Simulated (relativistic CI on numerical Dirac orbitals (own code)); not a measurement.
## Bh⁶⁸⁺: computed level list

These numbers are calculated, not measured: Dirac-Coulomb-Breit CI, separate exchange-only KLI orbitals for each configuration, QED by a radiative potential, unscaled Slater integrals (own radial code, finite nucleus).

Configurations in the expansion (outside the closed core [Ar] 3d10): 4s2 4p6 4d3, 4s2 4p6 4d2 4f, 4s2 4p5 4d4, 4s2 4p5 4d3 4f, 4s 4p6 4d4, 4s 4p6 4d3 4f, 4s2 4p6 4d 4f 5s, 4s2 4p6 4d2 5s, 4s2 4p6 4d2 5p, 4s2 4p5 4d3 5s, 4s2 4p6 4d2 5f, 4s2 4p6 4d 5s 5p, 4p6 4d4 4f, 4s 4p6 4d2 4f 5s, 4s2 4p6 4d2 6s, 4s2 4p6 4d2 6p, 4s2 4p6 4d2 6f, 4s2 4p6 4d2 7p, 4s2 4p6 4d 4f2, 4s2 4p6 4f3, 4s2 4p5 4d 4f3, 4s 4p6 4d 4f3, 4s2 4p6 4f2 5s, 4p6 4d5, 4p5 4d6, 4p5 4d5 4f, 4s2 4p6 4d 5s2, 4s2 4p6 4f 5s2, 4s2 4p5 4d 4f 5s2, 4s 4p6 4d 4f 5s2. Double excitations out of closed p, d and f shells are left out; levels of such configurations are missing from the list, as are those of other unlisted configurations, and high levels can miss mixing partners. These lack a partner that the ground configuration has and come out too high: 4s2 4p6 4d2 5p, 4s2 4p5 4d3 5s, 4s2 4p6 4d2 5f, 4s2 4p6 4d2 6s, 4s2 4p6 4d2 6p.

The lowest level is 4s2 4p6 4d3 2D_3/2, with 43 % of that term; Hund's rules for 4s2 4p6 4d3 give 4F with J = 3/2, of which the calculation keeps J, while another term leads.

```
No.   Configuration  Term     J  E (10³ cm⁻¹)   %  Next component (%)  Landé g  Lifetime (s)
  1     4s2 4p6 4d3    2D   3/2           0.0  43               37 4F    0.761              
  2     4s2 4p6 4d3    4F   5/2         975.4  77               20 2D    1.059      5.18e-08
  3     4s2 4p6 4d3    4P   3/2        1004.6  37               35 4F    1.145      6.69e-08
  4     4s2 4p6 4d3    2H   9/2        1030.7  50               40 2G    1.017              
  5     4s2 4p6 4d3    2G   7/2        1035.4  50               25 2F    1.025      2.81e-05
  6     4s2 4p6 4d3    4P   1/2        1036.4  55               45 2P    1.760      1.80e-07
  7     4s2 4p6 4d3    2D   5/2        1171.6  53               25 2F    1.191      8.51e-07
  8     4s2 4p6 4d3    4F   7/2        1998.6  74               24 2G    1.141      3.13e-08
  9     4s2 4p6 4d3    4F   9/2        2028.7  46               39 2H    1.124      5.27e-08
 10     4s2 4p6 4d3    4P   3/2        2053.5  39               35 2D    1.087      2.95e-08
 11     4s2 4p6 4d3    4P   5/2        2069.5  49               29 2D    1.339      4.90e-08
 12     4s2 4p6 4d3    2P   1/2        2071.2  55               45 4P    1.555      4.28e-08
 13     4s2 4p6 4d3    2H  11/2        2079.4  99                        1.079      1.42e-07
 14     4s2 4p6 4d3    2F   7/2        2126.2  72               25 2G    1.069      1.11e-07
 15     4s2 4p6 4d3    2F   5/2        2130.5  46               40 2D    1.062      8.48e-08
 16     4s2 4p6 4d3    2D   3/2        2246.0  85               10 2P    0.838      6.87e-08
 17     4s2 4p5 4d4   2P°   3/2        2389.0  20              19 4D°    1.373      2.70e-11
 18     4s2 4p6 4d3    2G   9/2        3054.0  46               44 4F    1.177      2.83e-08
 19     4s2 4p6 4d3    2P   3/2        3126.9  46               35 2D    1.175      2.75e-08
 20     4s2 4p6 4d3    2D   5/2        3182.4  56               20 2F    1.177      2.55e-08
 21     4s2 4p5 4d4   4D°   5/2        3318.7  29              21 6D°    1.449      2.96e-11
 22     4s2 4p5 4d4   4P°   1/2        3368.8  27              25 2P°    1.675      1.67e-11
 23     4s2 4p5 4d4   2D°   3/2        3376.2  26              22 4F°    1.292      3.35e-11
 24     4s2 4p5 4d4   2F°   7/2        3377.6  25              23 4D°    1.196      3.47e-11
 25     4s2 4p5 4d4   4F°   9/2        3379.4  26              22 2G°    1.170      3.57e-11
 26     4s2 4p5 4d4   2H°  11/2        3407.7  31              29 4G°    1.129      6.60e-11
 27     4s2 4p5 4d4   2F°   7/2        3424.5  21              21 2G°    1.101      2.14e-11
 28     4s2 4p5 4d4   2F°   5/2        3451.6  24              22 2D°    1.034      1.89e-11
 29     4s2 4p5 4d4   4D°   3/2        3484.7  21              17 4P°    1.361      2.00e-11
 30     4s2 4p5 4d4   4D°   5/2        3495.9  22              18 2D°    1.197      1.15e-11
 31     4s2 4p5 4d4   2G°   9/2        3514.2  33              20 4F°    1.107      5.67e-11
 32     4s2 4p5 4d4   2F°   7/2        3534.5  25              23 4F°    1.127      3.67e-11
 33     4s2 4p5 4d4   2F°   5/2        3536.0  26              18 4G°    0.898      1.78e-12
 34     4s2 4p5 4d4   2D°   3/2        3583.0  26              20 4F°    0.827      1.23e-12
 35     4s2 4p5 4d4   4D°   1/2        3590.7  24              22 2P°    0.744      8.31e-13
 36  4s2 4p6 4d2 4f   4H°   7/2        3699.4  44              40 2G°    0.815      1.27e-10
 37  4s2 4p6 4d2 4f   4I°   9/2        3709.0  56              34 2H°    0.813      1.03e-10
 38  4s2 4p6 4d2 4f   2P°   1/2        3878.9  29  17 4s2 4p5 4d4 4D°    0.729      2.48e-13
 39  4s2 4p6 4d2 4f   2F°   5/2        3890.8  42              29 4G°    0.844      1.02e-10
 40  4s2 4p6 4d2 4f   2F°   7/2        4091.3  25              18 4G°    1.080      3.52e-12
 41  4s2 4p6 4d2 4f   4F°   5/2        4114.5  22              19 4D°    1.117      1.19e-12
 42  4s2 4p6 4d2 4f   2D°   3/2        4115.8  22              21 4F°    0.937      1.72e-13
 43  4s2 4p6 4d2 4f   4I°  11/2        4121.7  28              25 2H°    1.015      4.53e-12
 44  4s2 4p6 4d2 4f   4H°   9/2        4127.8  29              25 2G°    1.037      4.33e-12
 45  4s2 4p6 4d2 4f   2P°   3/2        4139.4  26              19 4P°    1.333      3.21e-13
```

Energies count from the lowest computed level; ° marks odd parity; lifetimes are radiative, by E1, M1, E2, M2, E3 decay to levels of this space only; some are left blank where a channel outside the calculation adds to the decay or the decay crosses a small, uncertain gap.

The mean weight of the leading LS term, summed over parents, in these 45 levels is 40 %, and that of the leading jj configuration (from the same eigenvectors) 92 %, so jj coupling describes them better and the LS labels are nominal.

At this charge energies of transitions that change n are usually good to better than 1 %, and those within a shell (Δn = 0) to a few per cent.

LS names give the leading component of a level, which can be under half, so a name can repeat, a term be missing and a line seem to break the LS rules.

The run behind this took 21 s of wall time on one thread of Intel Xeon Platinum 8375C (Ice Lake). The host was shared, so the time is rough.
